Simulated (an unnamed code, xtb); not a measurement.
One start relaxed at several levels (xtb for GFN2-xTB, else the unnamed code in def2-TZVP; correlated levels with the program's default frozen cores; the unnamed code runs restricted): C2H4AlN, drawn as C=[C](N)[Al].

```xyz
8

N     -0.0002     0.8582    -0.9097
Al    -1.8303     0.6003     1.3983
C      0.4325    -0.9845     0.5631
C     -0.3032     0.0810     0.2513
H     -0.5779     1.6932    -1.1528
H      0.7995     0.6084    -1.5337
H      0.2097    -1.5785     1.4405
H      1.2700    -1.2781    -0.0568
```
Charge 0, spin multiplicity 1.

MP2 started from a stationary point reached with B3LYP (VWN5)/def2-TZVP. The start has about Cs symmetry, which a relaxation tends to keep; saddle points are then followed down their imaginary modes, and whether a run stops on one can hang on numerical noise. Bonds are judged by distance (1.2 times the sum of covalent radii, 1.32 for bridging hydrogen, 1.5 where pieces are held stiffly; atoms across a flat four-ring of two O, N, S or halogen bridges, and doubly bridged s-block atoms, are not joined).

```csv
level,first stationary point,lowering from it (kcal/mol),final structure,point group,Al–C bonds (Å),C–C bonds (Å),C–N bonds (Å),lowest mode (cm⁻¹),"rough cost (core-s, shared machine)"
GFN2-xTB,"first-order saddle, 377i cm⁻¹",0.5,same bonds,C1,2.011,1.354,1.383,148,-
PBE,"first-order saddle, 102i cm⁻¹",0.0,same bonds,C1,1.997,1.362,1.356,144,400
B3LYP (VWN5),"first-order saddle, 197i cm⁻¹",0.0,same bonds,C1,1.994,1.353,1.364,166,500
MP2,"first-order saddle, 289i cm⁻¹",0.2,same bonds,C1,1.987,1.358,1.369,190,1000 (from a pre-relaxed start)
```

The multiplicity was held at 1; other spin states were not compared, and one may lie lower.
GFN2-xTB: Another start of this set ends 42.6 kcal/mol lower at this level (bonds 2 Al–C, 1 Al–H, 1 Al–N, 1 C–C, 3 C–H, 1 C–N; Cs).
PBE: Another start of this set ends 6.58 kcal/mol lower at this level (bonds 2 Al–C, 1 Al–H, 1 Al–N, 1 C–C, 3 C–H, 1 C–N; C1).
B3LYP (VWN5): Another start of this set ends 7.64 kcal/mol lower at this level (bonds 2 Al–C, 1 Al–H, 1 Al–N, 1 C–C, 3 C–H, 1 C–N; Cs).
MP2: Another start of this set ends 13.6 kcal/mol lower at this level (bonds 2 Al–C, 1 Al–H, 1 Al–N, 1 C–C, 3 C–H, 1 C–N; Cs).
